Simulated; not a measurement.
Reactions of `N[SiH2]N[SiH](N)Cl`.

Isolated molecules relaxed with PBE0-D4/def2-TZVP; ΔE leaves out vibrations. CCSD(T)/CBS adds triple-zeta CCSD(T) − MP2 to the extrapolated MP2 energy (def2 sets, frozen cores). This one scheme is used for every species. Functionals use def2-TZVPP. def2 core potentials past Kr. For Br, In, Ta outer-core shells are correlated without core-valence functions, which leaves a few kJ/mol of doubt a bond. Scalar relativity is left out up to krypton. Each species was taken in one conformer, which may not be the lowest. Close contacts that the SMILES don't draw, and that count in the energies: In···N 2.39 Å in `N[SiH2][NH][InH2]`.

```
                                                                                            reaction  CCSD(T)/CBS(def2) (kJ/mol)
                         `N[SiH2]N[SiH](N)Cl` + `N[SiH](O)Cl` → `N[SiH2]O[SiH](N)Cl` + `N[SiH](N)Cl`                         -51
                        `N[SiH2]N[SiH](N)Cl` + `C=[N][InH2]` → `C=N[SiH](N)Cl` + `N[SiH2][NH][InH2]`                         -33
                                            `N[SiH2]N[SiH](N)Cl` + HBr → `N[SiH](Cl)Br` + `N[SiH2]N`                           ?
                                   `N[SiH2]N[SiH](N)Cl` + silanol → `N[SiH](Cl)O[SiH3]` + `N[SiH2]N`                         -46
                                       `N[SiH2]N[SiH](N)Cl` + `NCBO` → `N[SiH](Cl)BO` + `NCN[SiH2]N`                         179
`N[SiH2]N[SiH](N)Cl` + `[O]=[Ta]([OH])([Cl])[Cl]` → `N[SiH2]N[SiH](N)O` + `[O]=[Ta]([Cl])([Cl])[Cl]`                           ?
                             `N[SiH2]N[SiH](N)Cl` + `BC[SiH2]O` → `BC[SiH](N)Cl` + `N[SiH2]N[SiH2]O`                           2
                                              `N[SiH2]N[SiH](N)Cl` + H₂O → `N[SiH2]N[SiH2]Cl` + `NO`                         313
                               `N[SiH2]N[SiH](N)Cl` + `N[SiH2]S` → `N[SiH2]S[SiH](N)Cl` + `N[SiH2]N`                           5
                                         `N[SiH2]N[SiH](N)Cl` + `NCF` → `N[SiH](F)Cl` + `NCN[SiH2]N`                           ?
```

(1) Fill in the missing values. (Estimate.)

Largest T1 diagnostic: 0.019, for `[O]=[Ta]([OH])([Cl])[Cl]`.

Answers

(1) The program gave: `N[SiH2]N[SiH](N)Cl` + HBr → `N[SiH](Cl)Br` + `N[SiH2]N`: -13.3 kJ/mol; `N[SiH2]N[SiH](N)Cl` + `[O]=[Ta]([OH])([Cl])[Cl]` → `N[SiH2]N[SiH](N)O` + `[O]=[Ta]([Cl])([Cl])[Cl]`: -29.6 kJ/mol; `N[SiH2]N[SiH](N)Cl` + `NCF` → `N[SiH](F)Cl` + `NCN[SiH2]N`: -54.5 kJ/mol.

Wall times of runs on species here (2 to 15 atoms): PBE0-D4/def2-TZVPP single point (28 runs), 0.2 to 5.5 s each on 2 to 4 threads, plus one NVIDIA H100 GPU for 5 of the runs; PBE0-D4/def2-TZVP relaxation (28 runs), 0.8 s to 3 min each on 2 to 4 threads, plus one NVIDIA H100 GPU for 5 of the runs; CCSD(T)/def2-TZVPP single point (28 runs), 0.3 s to 13 min each on 2 to 4 threads, plus one NVIDIA H100 GPU for 7 of the runs; PBE0-D4/def2-TZVP vibrational analysis (18 runs), 0.8 s to 4.5 min each on 2 to 4 threads, plus one NVIDIA H100 GPU for one of the runs. They ran on various AMD EPYC and Arm Neoverse processors (where recorded). Some hosts and some GPUs were shared, so the times are rough. The program was a development build.
